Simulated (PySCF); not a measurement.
In(H)2(Cl)(NH3) (ClH₅InN), SMILES N.[Cl][InH2] (of its parts, which are bonded in the computed structure), neutral, multiplicity 1. Atoms are numbered in the order given.

```xyz
8

In     0.4352     0.4550     0.0000
H      0.8699     1.0103     1.5784
H      0.8699     1.0103    -1.5784
Cl    -0.1602    -1.9101     0.0000
N     -1.9258     0.8232     0.0000
H     -2.3163     1.2768    -0.8278
H     -2.3163     1.2768     0.8278
H     -2.2264    -0.1573     0.0000
```
Charge 0, spin multiplicity 1.

Geometry: B3LYP-D3(BJ)/def2-SVP. The def2 effective core potentials stand for the cores of In; spin–orbit coupling is left out.

The numbers are results of C-PCM-B3LYP/def2-SVP in PySCF, not measurements.

The values are the electrostatic part of the solvation free energy, E(continuum) − E(gas) at the gas-phase geometry, in a cavity of scaled van der Waals radii (PySCF's table); cavitation and dispersion terms are not included. A continuum can't describe solvent molecules that bind to the metal. In vacuum the orbital gap is 6.49 eV. The dipole moment in vacuum is 5.46 D.

Q: Estimate the values in water (ε = 78.36), cyclohexanone (ε = 15.62), acetonitrile (ε = 35.69). (The exact figures need the calculation; the answer reports its results.)

A: 
| solvent | ε | ΔG(elec) (kcal/mol) | dipole (D) | gap (eV) |
|---|---|---|---|---|
| water | 78.36 | -11.5 | 6.70 | 7.12 |
| cyclohexanone | 15.62 | -10.8 | 6.62 | 7.10 |
| acetonitrile | 35.69 | -11.2 | 6.67 | 7.11 |
